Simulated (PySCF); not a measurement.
Species: Cu(IH)(OMe), C4H7CuN2O (singlet state).
SMILES: `C[O][Cu]<-[c-]1[nH]cc[nH+]1`

The closed-shell ground state was solved at several levels (PySCF, density fitting, gas phase, non-relativistic). Geometry: PBE0-D3(BJ)/def2-SVP; no solvent, vibrations or thermal averaging.

```
                          level  basis functions  total energy (Eh)  HOMO (eV)  LUMO (eV)  gap (eV)  dipole (D)
B3LYP/pcSseg-1 (pcSseg-2 on Cu)              227         -1981.9585      -4.62      -0.54      4.08        9.50
  PBE/pcSseg-1 (pcSseg-2 on Cu)              227         -1981.2709      -3.49      -1.24      2.25        8.88
 PBE0/pcSseg-1 (pcSseg-2 on Cu)              227         -1981.2611      -4.85      -0.32      4.53        9.59
     PBE/pcJ-1 (pcSseg-1 on Cu)              304         -1981.1007      -3.40      -1.19      2.21        8.95
```

**Question.** What might CAM-B3LYP/def2-SVPD (233 basis functions) give for the same quantities?

**Answer.** Total energy -1981.3832 Eh, HOMO -6.50 eV, LUMO 0.44 eV, gap 6.94 eV, dipole 9.89 D.

**Question.** Over all these levels, which gives the widest orbital gap and which the narrowest?

**Answer.** CAM-B3LYP/def2-SVPD (range-separated hybrid) has the widest, 6.94 eV, and PBE/pcJ-1 (pcSseg-1 on Cu) (GGA) the narrowest, 2.21 eV. Functional and basis both differ between the two, so the spread mixes both effects.

**Question.** In the pcSseg-1 (pcSseg-2 on Cu) basis, how does the gap go with the fixed share of exact exchange?

**Answer.** PBE (0 %) 2.25 eV; B3LYP (20 %) 4.08 eV; PBE0 (25 %) 4.53 eV. Each rise in the share widens the gap here.

**Question.** How far do the dipole and the HOMO energy spread over the levels?

**Answer.** The dipole runs from 8.88 to 9.89 D (mean 9.36 D) and the HOMO from -6.50 to -3.40 eV.

Wall-clock times with 15 atoms in the input: B3LYP/pcSseg-1 Cu:pcSseg-2 NMR shielding, 80 s; PBE0/pcSseg-1 Cu:pcSseg-2 NMR shielding, 2.1 min; PBE/pcSseg-1 Cu:pcSseg-2 NMR shielding, 2.7 min; PBE/pcJ-1 Cu:pcSseg-1 indirect spin-spin coupling, 3.3 min; TDDFT CAM-B3LYP/def2-SVPD, 9.1 min. They ran on one thread of Intel Xeon at 2.5 GHz. The times give a sense of scale, and aren't a controlled comparison. The hosts were shared, so the times are rough.
